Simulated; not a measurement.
Program: an electronic-structure code. Geometries: PBE0-D4/def2-TZVP. ΔE: electronic, gas phase. CBS: MP2 limit from def2 TZ/QZ plus the TZ coupled-cluster correction, frozen cores. DFT in def2-TZVPP. One conformer a species, not always the lowest.

Consider the cleavage of the Si–Si bond: `C=N[SiH](C)[SiH3]` + `[CH3][Al]([OH])[OH]` → `[CH3][Al]([OH])[O][SiH3]` + `C=N[SiH2]C`.

```json
{"species": "`C=N[SiH](C)[SiH3]`", "ωB97M-V energy (Eh)": "-715.31097"}
{"species": "`[CH3][Al]([OH])[OH]`", "ωB97M-V energy (Eh)": "-434.13147"}
{"species": "`[CH3][Al]([OH])[O][SiH3]`", "ωB97M-V energy (Eh)": "-724.85021"}
{"species": "`C=N[SiH2]C`", "ωB97M-V energy (Eh)": "-424.63743"}
```

Q: Work out ΔE.

A: ΔE = (-724.85021) + (-424.63743) − (-715.31097) − (-434.13147) = -0.04520 Eh = -118.7 kJ/mol. CCSD(T)/CBS gives -115.5 kJ/mol.

Largest T1 diagnostic among the species: 0.013.

The D4 term adds +5.5 kJ/mol with B3LYP and +3.1 kJ/mol with PBE0; it sums over pairs of atoms, weighted by their polarisabilities, and B3LYP, whose exchange is more repulsive, gets the larger term. From PBE to PBE0 (25 % exact exchange), in def2-TZVPP and without D4, ΔE moves by −10.5 kJ/mol. In def2-TZVPP, CCSD(T) changes the Hartree–Fock value by +35.2 kJ/mol (the triples alone add +5.1 kJ/mol) and MP2 changes it by +29.5 kJ/mol.

B3LYP here is the variant with VWN-RPA as its local correlation; programs differ in this.

Wall times of runs on species here (9 to 14 atoms): PBE0-D4/def2-TZVPP single point (4 runs), 1.5 to 7 s each; PBE0-D4/def2-TZVP vibrational analysis (3 runs), 60 s to 2.2 min each. They ran on 4 threads of various Arm Neoverse and Intel Xeon processors (where recorded). Some hosts were shared, so the times are rough. The program was a development build.
